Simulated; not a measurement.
Removal energies from the americium ion Am10+, [Hg] 5f(5/2: 1, 7/2: 0) 6p(1/2: 2, 3/2: 2), by Delta-SCF beside the eigenvalue of the level emptied. All-electron calculation, Dirac Kohn-Sham, relativistic LDA (MacDonald-Vosko exchange, VWN5 correlation), spin-unpolarised, spherical densities, finite nucleus; Fermi nuclear charge, rms radius of each element as measured or else 0.836 A^(1/3) + 0.57 fm. Program: a radial shooting solver on a logarithmic mesh with Libxc functionals. Sub-shells are occupied by j as written (lower j first in brackets).

[
 {"removed from": "6p3/2", "final configuration": "[Hg] 5f(5/2: 1, 7/2: 0) 6p(1/2: 2, 3/2: 1)", "Delta-SCF (eV)": "156.79", "-eigenvalue (eV)": "149.13"},
 {"removed from": "5f5/2", "final configuration": "[Hg] 6p(1/2: 2, 3/2: 2)", "Delta-SCF (eV)": "161.83", "-eigenvalue (eV)": "151.15"},
 {"removed from": "6p1/2", "final configuration": "[Hg] 5f(5/2: 1, 7/2: 0) 6p(1/2: 1, 3/2: 2)", "Delta-SCF (eV)": "174.91", "-eigenvalue (eV)": "166.52"},
 {"removed from": "6s1/2", "final configuration": "[Xe] 4f14 5d10 5f(5/2: 1, 7/2: 0) 6s1 6p(1/2: 2, 3/2: 2)", "Delta-SCF (eV)": "199.08", "-eigenvalue (eV)": "190.21"}
]

Run times: 5 timed runs behind this took 0.18 to 0.19 s of wall time each (median 0.19 s), on one thread (processor not recorded).
